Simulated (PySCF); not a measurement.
The aim was a calculation of triplet methylene (CH2), triplet, at a GFN2-xTB geometry with CCSD/def2-SVP (PySCF).

PySCF was given this input:
```python
from pyscf import gto, scf, cc

mol = gto.Mole()
mol.atom = '''
C 
H  1 1.061981
H  1 1.061981 2 135.011245
'''
mol.basis = 'def2-svp'
mol.charge = 0
mol.spin = 2
mol.verbose = 4
mol.build()

mf = scf.UHF(mol)
mf.max_cycle = 3
mf.kernel()

mycc = cc.CCSD(mf)
mycc.kernel()
print('E(CCSD) = %.10f' % mycc.e_tot)
mf.analyze()
```

It wrote (shortened):

```
spin_pop of  1 H 2s        0.00009
spin_pop of  1 H 2px      -0.00037
spin_pop of  1 H 2py       0.00055
spin_pop of  1 H 2pz       0.00021
spin_pop of  2 H 1s       -0.03225
spin_pop of  2 H 2s        0.00009
spin_pop of  2 H 2px       0.00042
spin_pop of  2 H 2py       0.00055
spin_pop of  2 H 2pz      -0.00058
 ** Mulliken Spin Density (per atom)  **
spin density of  0 C =      2.06355
spin density of  1 H =     -0.03177
spin density of  2 H =     -0.03177
 ** Mulliken pop alpha/beta on meta-lowdin orthogonal AOs **
 ** Mulliken pop       alpha | beta **
pop of  0 C 1s        0.99998 | 0.99999
pop of  0 C 2s        0.69819 | 0.50691
pop of  0 C 3s        0.00431 | 0.00212
pop of  0 C 2px       0.61138 | 0.46723
pop of  0 C 2py       0.98986 | 0.00000
pop of  0 C 2pz       0.82908 | 0.10263
pop of  0 C 3px       0.00398 | 0.00397
pop of  0 C 3py       0.00904 | 0.00000
pop of  0 C 3pz       0.00396 | 0.00149
pop of  0 C 3dxy      0.00000 | 0.00000
pop of  0 C 3dyz      0.00000 | 0.00000
pop of  0 C 3dz^2     0.00048 | 0.00060
pop of  0 C 3dxz      0.00080 | 0.00143
pop of  0 C 3dx2-y2    0.00065 | 0.00182
pop of  1 H 1s        0.41653 | 0.44879
pop of  1 H 2s        0.00583 | 0.00574
pop of  1 H 2px       0.00097 | 0.00134
pop of  1 H 2py       0.00055 | 0.00000
pop of  1 H 2pz       0.00026 | 0.00005
pop of  2 H 1s        0.41653 | 0.44879
pop of  2 H 2s        0.00583 | 0.00574
pop of  2 H 2px       0.00092 | 0.00049
pop of  2 H 2py       0.00055 | 0.00000
pop of  2 H 2pz       0.00032 | 0.00090
In total             5.00000 | 3.00000
 ** Mulliken atomic charges   ( Nelec_alpha | Nelec_beta ) **
charge of  0C =     -0.23989  (     4.15172      2.08817 )
charge of  1H =      0.11995  (     0.42414      0.45591 )
charge of  2H =      0.11995  (     0.42414      0.45591 )
Dipole moment(X, Y, Z, Debye):  0.24779, -0.00000,  0.59839
```

### Question
Find the mistake and give the fix.

### Answer
max_cycle is too small for the SCF. The run doesn't converge: `SCF not converged.`. Mend: leave the default of 50.
```diff
 mf = scf.UHF(mol)
-mf.max_cycle = 3
 mf.kernel()
```
The mended run converges to -39.00729 Eh.
